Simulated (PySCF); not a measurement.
H2O4P, charge -1, singlet, geometry from GFN2-xTB (a state made from the parent by changing its charge), with bond 6-4 at 1.6 times its length; R2SCAN/def2-SVP (PySCF).

The PySCF input:
```python
from pyscf import gto, scf, dft

mol = gto.Mole()
mol.atom = '''
    O    -0.73258577   -0.86330336   -1.09622209
    P    -0.17192391   -0.04474574    0.00845630
    O    -0.95567887    0.42390753    1.17926153
    O     0.57216228    1.30036219   -0.64777800
    O     1.18919144   -0.84194384    0.56114357
    H     0.59519990    2.20900433    0.57666315
    H     1.40758525   -1.34925754   -0.21558233
'''
mol.basis = 'def2-svp'
mol.charge = -1
mol.verbose = 4
mol.build()

mf = dft.RKS(mol)
mf.xc = 'r2scan'
mf.diis_space = 2
mf.kernel()
mf.analyze()
```

Task: Write the output that PySCF gives for this input, abridged.

Result: 
```
PySCF version 2.14.0

[INPUT] verbose = 4
[INPUT] num. atoms = 7
[INPUT] num. electrons = 50
[INPUT] charge = -1
[INPUT] spin (= nelec alpha-beta = 2S) = 0
[INPUT] symmetry False subgroup None
[INPUT] Mole.unit = angstrom
[INPUT] Symbol           X                Y                Z      unit          X                Y                Z       unit  Magmom
[...]
nuclear repulsion = 264.141057675156
number of shells = 38
number of NR pGTOs = 146
number of NR cGTOs = 84
basis = def2-svp
ecp = {}

******** <class 'pyscf.dft.rks.RKS'> ********
method = RKS
initial guess = minao
damping factor = 0
level_shift factor = 0
DIIS = <class 'pyscf.scf.diis.CDIIS'>
diis_start_cycle = 1
diis_space = 2
diis_damp = 0
SCF conv_tol = 1e-09
SCF conv_tol_grad = None
SCF max_cycles = 50
direct_scf = True
direct_scf_tol = 1e-13
XC library pyscf.dft.libxc version 7.1.2
    S. Lehtola, C. Steigemann, M. J. T. Oliveira, and M. A. L. Marques,  SoftwareX 7, 1–5 (2018)
XC functionals = r2scan
    J. W. Furness, A. D. Kaplan, J. Ning, J. P. Perdew, and J. Sun,  J. Phys. Chem. Lett. 11, 8208–8215 (2020)
    J. W. Furness, A. D. Kaplan, J. Ning, J. P. Perdew, and J. Sun,  J. Phys. Chem. Lett. 11, 9248–9248 (2020)
    J. W. Furness, A. D. Kaplan, J. Ning, J. P. Perdew, and J. Sun,  J. Phys. Chem. Lett. 11, 8208–8215 (2020)
    J. W. Furness, A. D. Kaplan, J. Ning, J. P. Perdew, and J. Sun,  J. Phys. Chem. Lett. 11, 9248–9248 (2020)
radial grids:
    Treutler-Ahlrichs [JCP 102, 346 (1995); DOI:10.1063/1.469408] (M4) radial grids

becke partition: Becke, JCP 88, 2547 (1988); DOI:10.1063/1.454033
pruning grids: <function nwchem_prune>
grids dens level: 3
symmetrized grids: False
atomic radii adjust function: <function treutler_atomic_radii_adjust>
small_rho_cutoff = 0
Set gradient conv threshold to 3.16228e-05
Initial guess from minao.
tot grids = 95128
init E= -643.56770031244
[...]
cycle= 1 E= -642.512950471846  delta_E= 1.05  |g|= 1.52  |ddm|= 3.06
[...]
cycle= 2 E= -640.938567303769  delta_E= 1.57  |g|= 2.81  |ddm|= 3.85
[...]
cycle= 3 E= -642.838302074637  delta_E= -1.9  |g|= 0.831  |ddm|= 3.31
[...]
cycle= 4 E= -642.518056785361  delta_E= 0.32  |g|=  1.5  |ddm|= 1.72
[...]
cycle= 5 E= -642.882089988916  delta_E= -0.364  |g|= 0.63  |ddm|= 1.31
[...]
cycle= 6 E= -642.706629293819  delta_E= 0.175  |g|= 1.14  |ddm|= 1.51
[...]
cycle= 7 E= -642.940558935943  delta_E= -0.234  |g|= 0.436  |ddm|= 0.911
[...]
cycle= 8 E= -642.645011217143  delta_E= 0.296  |g|= 1.13  |ddm|= 1.31
[...]
cycle= 9 E= -642.974943646606  delta_E= -0.33  |g|= 0.266  |ddm|= 1.11
[...]
cycle= 10 E= -642.931048800896  delta_E= 0.0439  |g|= 0.537  |ddm|= 0.62
[...]
cycle= 11 E= -642.968258227364  delta_E= -0.0372  |g|=  0.3  |ddm|= 0.496
[...]
cycle= 12 E= -642.873423858981  delta_E= 0.0948  |g|= 0.718  |ddm|= 0.833
[...]
cycle= 13 E= -642.972069711301  delta_E= -0.0986  |g|= 0.286  |ddm|= 0.701
[...]
cycle= 14 E= -642.866933361104  delta_E= 0.105  |g|= 0.728  |ddm|= 0.744
[...]
cycle= 15 E= -642.959831307981  delta_E= -0.0929  |g|= 0.364  |ddm|= 0.74
[...]
cycle= 16 E= -642.842220879727  delta_E= 0.118  |g|= 0.815  |ddm|= 1.03
[...]
cycle= 17 E= -642.92643936502  delta_E= -0.0842  |g|= 0.531  |ddm|= 0.883
[...]
cycle= 18 E= -642.542780714674  delta_E= 0.384  |g|=  1.4  |ddm|= 1.56
[...]
cycle= 19 E= -642.886340904061  delta_E= -0.344  |g|= 0.701  |ddm|=  1.5
[...]
cycle= 20 E= -642.421444998011  delta_E= 0.465  |g|= 1.55  |ddm|= 1.65
[...]
cycle= 21 E= -642.634603461361  delta_E= -0.213  |g|= 1.24  |ddm|= 1.93
[...]
cycle= 22 E= -641.038602389673  delta_E=  1.6  |g|=  2.7  |ddm|= 2.85
[...]
cycle= 23 E= -641.389373046525  delta_E= -0.351  |g|= 2.59  |ddm|= 3.36
[...]
cycle= 24 E= -635.190713510426  delta_E=  6.2  |g|= 4.88  |ddm|=  6.6
[...]
cycle= 25 E= -635.959634719451  delta_E= -0.769  |g|= 4.68  |ddm|=  6.7
[...]
cycle= 26 E= -624.992550002962  delta_E=   11  |g|= 5.69  |ddm|= 9.81
[...]
cycle= 27 E= -627.31465218934  delta_E= -2.32  |g|= 5.56  |ddm|= 11.4
[...]
cycle= 28 E= -619.341813950138  delta_E= 7.97  |g|= 6.68  |ddm|= 18.5
[...]
cycle= 29 E= -617.392147148266  delta_E= 1.95  |g|= 6.18  |ddm|= 17.6
[...]
cycle= 30 E= -615.522949770157  delta_E= 1.87  |g|=  6.2  |ddm|= 23.5
[...]
cycle= 31 E= -618.87292097817  delta_E= -3.35  |g|= 6.13  |ddm|= 25.1
[...]
cycle= 32 E= -613.737118140764  delta_E= 5.14  |g|= 6.37  |ddm|= 21.8
[...]
cycle= 33 E= -617.374354396609  delta_E= -3.64  |g|= 5.83  |ddm|= 26.5
[...]
cycle= 34 E= -613.512514425523  delta_E= 3.86  |g|= 7.09  |ddm|= 27.3
[...]
cycle= 35 E= -615.324913606751  delta_E= -1.81  |g|= 6.39  |ddm|= 18.2
[...]
cycle= 36 E= -612.800938683354  delta_E= 2.52  |g|= 6.85  |ddm|=   22
[...]
cycle= 37 E= -618.6293576676  delta_E= -5.83  |g|= 6.08  |ddm|= 22.9
[...]
cycle= 38 E= -612.634656603557  delta_E= 5.99  |g|= 6.59  |ddm|= 21.7
[...]
cycle= 39 E= -618.927218302548  delta_E= -6.29  |g|= 6.25  |ddm|= 25.3
[...]
cycle= 40 E= -594.895293404125  delta_E=   24  |g|= 9.23  |ddm|= 33.8
[...]
cycle= 41 E= -611.429510116607  delta_E= -16.5  |g|= 7.34  |ddm|= 24.9
[...]
cycle= 42 E= -609.214162651145  delta_E= 2.22  |g|= 6.88  |ddm|= 21.3
[...]
cycle= 43 E= -606.769899974612  delta_E= 2.44  |g|= 8.56  |ddm|= 31.9
[...]
cycle= 44 E= -605.361252402823  delta_E= 1.41  |g|= 8.22  |ddm|= 29.9
[...]
cycle= 45 E= -607.657313958025  delta_E= -2.3  |g|= 6.58  |ddm|= 21.4
[...]
cycle= 46 E= -598.374351249175  delta_E= 9.28  |g|= 9.17  |ddm|= 27.2
[...]
cycle= 47 E= -590.350669246774  delta_E= 8.02  |g|= 9.35  |ddm|= 25.4
[...]
cycle= 48 E= -578.807407609829  delta_E= 11.5  |g|= 11.7  |ddm|=   25
[...]
cycle= 49 E= -509.721444691986  delta_E= 69.1  |g|= 18.6  |ddm|= 26.6
[...]
cycle= 50 E= -513.107800556318  delta_E= -3.39  |g|= 18.3  |ddm|= 29.1
SCF not converged.
SCF energy = -513.107800556318
**** SCF Summaries ****
Total Energy =                        -513.107800556317784
Nuclear Repulsion Energy =             264.141057675155707
One-electron Energy =                -1391.746447656690634
Two-electron Energy =                  614.497589425217143
Two-electron Coulomb Energy =          677.089950393027721
DFT Exchange-Correlation Energy =      -62.592360967810613
HOMO-LUMO gap [eV] =                     2.854528362630024
**** MO energy ****
[...]
 ** Mulliken pop on meta-lowdin orthogonal AOs  **
 ** Mulliken pop  **
 ** Mulliken atomic charges  **
charge of    0O =      5.90143
charge of    1P =     -1.14806
charge of    2O =    -15.77416
charge of    3O =      5.31225
charge of    4O =      3.18547
charge of    5H =      0.61551
charge of    6H =      0.90755

WARN: System has nonzero charge -1; the dipole moment is origin-dependent.
Location of origin: [0. 0. 0.]

Dipole moment(X, Y, Z, Debye): 104.08016, -45.65100, -155.53131
```

Convergence was not reached.
